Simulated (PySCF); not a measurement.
Species: Ga(NMe3)F3, C3H9F3GaN.
Z-matrix (Å and degrees, PBE0-D3(BJ)/def2-SVP geometry), rows numbered from 1:
```
Ga
N   1  2.0386
C   2  1.4702  1  107.54
C   2  1.4706  1  107.06  3   119.82
C   2  1.4703  1  107.73  3  -120.28
H   3  1.1029  2  110.69  1   179.25
H   3  1.0980  2  108.88  1    58.20
H   3  1.0983  2  108.92  1   -60.01
H   4  1.0982  2  108.88  1   -59.47
H   4  1.0980  2  108.86  1    58.73
H   4  1.1029  2  110.69  1   179.74
H   5  1.0982  2  108.86  1   -59.33
H   5  1.0980  2  108.92  1    58.94
H   5  1.1029  2  110.64  1   179.93
F   1  1.7601  2  101.02  3    62.34
F   1  1.7610  2  100.68  3   -57.62
F   1  1.7610  2  100.54  3  -177.72
```

Jobs on this species (17 atoms, 92 electrons) with PySCF (density fitting). Hardware of each: AMD EPYC 9R45, one thread (shared host). Other jobs ran on the host; a repeat could differ by tens of per cent or more. Peak memory is the resident size of the whole Python process, interpreter and libraries included.

```csv
level and settings,work,basis functions,SCF cycles,wall time,peak memory
B3LYP/pcSseg-1 (pcSseg-2 on Ga),shieldings,227,?,?,?
PBE/pcSseg-1 (pcSseg-2 on Ga),shieldings,227,?,?,?
PBE/pcJ-1,"spin–spin couplings from 16 perturbed nuclei, spin–dipole term for 4 of them",320,13,55 s,1.3 GiB
PBE0/pcSseg-1 (pcSseg-2 on Ga),"shieldings, charges and field gradients, density and orbital grids written",227,12,34 s,1.3 GiB
PBE0/def2-SVPD,"15 singlets by full TDDFT, 4 Tamm–Dancoff triplets, polarisability, density and orbital grids written",259,12,66 s,1.2 GiB
"delta-SCF UKS SCAN, pcX-2 on the ionised atom, pcseg-1 elsewhere, spin-free X2C","ΔSCF core ionisation, 3 holes",201,52,23 s,0.89 GiB
"PBE0-D3(BJ)/def2-SVP, grid level 1",geometry optimisation from a GFN2-xTB start shaken at random,175,52,80 s,0.77 GiB
```

Fill in the missing figures.

- B3LYP/pcSseg-1 (pcSseg-2 on Ga); shieldings: 26 s, 1.3 GiB, 12 SCF cycles
- PBE/pcSseg-1 (pcSseg-2 on Ga); shieldings: 38 s, 1.3 GiB, 13 SCF cycles

What do all jobs in the table cost together?

About 5.4 min; the longest takes about 25 % of that, and about 3.5 times as long as the shortest.
